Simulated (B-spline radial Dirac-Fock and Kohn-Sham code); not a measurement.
These are calculated numbers from a radial atomic solver; the model is ΔSCF Dirac-Fock with Breit, self-energy and vacuum polarisation, finite nucleus, configuration average. Free neutral atoms.

Task: Order these X-ray lines by photon energy, lowest first.
A. Ca Kα1
B. Eu Lβ1
C. Pa Mβ
D. Ce Lγ5
E. In Lγ1
F. Cs Lγ3

Result: C (3242.8 eV), A (3690.6 eV), E (3922.9 eV), F (5550.4 eV), D (5865.0 eV), B (6456.8 eV).
